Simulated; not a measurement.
Consider the formal exchange of groups at the Si–I bond: `Cl[Si](Cl)(I)I` + CH₄ → `C[Si](Cl)(Cl)I` + HI.

Calculated with an electronic-structure code (gas phase, PBE0-D4/def2-TZVP geometries, no zero-point term in ΔE). CBS: MP2 limit from def2 TZ/QZ plus the TZ coupled-cluster correction, frozen cores. This one scheme is used for every species. Functionals use def2-TZVPP. B3LYP here is the variant with VWN-RPA as its local correlation; programs differ in this. HSE06 is defined as in plane-wave codes. Elements past krypton have def2 core potentials. For I outer-core shells are correlated without core-valence functions, which leaves a few kJ/mol of doubt a bond.

```csv
level,ΔE (kJ/mol)
B3LYP-D4,66.5
HSE06-D4,67.5
r2SCANh,64.1
BHLYP,57.9
CCSD/def2-SVP,51.6
CCSD(T)/def2-SVP,53.0
HF/def2-TZVPP,54.5
SCS-MP2/def2-QZVPP,70.2
```

**Question.** What does CCSD(T)/CBS give? (Estimate.)

**Answer.** The calculation gave: +67.8 kJ/mol. The listed levels differ from it by -1.3, -0.3, -3.7, -9.9, -16.2, -14.8, -13.3, 2.4 kJ/mol.

Largest T1 diagnostic among the species: 0.009.

Leaving LDA and LC-ωPBE aside and taking each functional with its dispersion term where it has one, the values, not all of them listed here, spread over 11.0 kJ/mol, from CAM-B3LYP-D4 to revPBE-D4. LDA lies −6.5 kJ/mol from PBE without D4. At CCSD(T), def2-SVP lies −14.8 kJ/mol from the extrapolated value and def2-TZVPP −11.5 kJ/mol.

CCSD(T)/CBS has its own doubt, a few kJ/mol and more with outer-core shells, so smaller differences from it don't rank the levels.

Wall-clock times of runs on species here (2 to 8 atoms): revPBE-D4/def2-TZVPP single point (4 runs), 0.25 to 2.2 s each; PBE0-D4/def2-TZVP vibrational analysis (4 runs), 1.7 s to 2.4 min each. They ran on 2 to 4 threads of Arm Neoverse V1 or Intel Xeon Platinum 8581C (where recorded). Some hosts were shared, and the program was a development build.
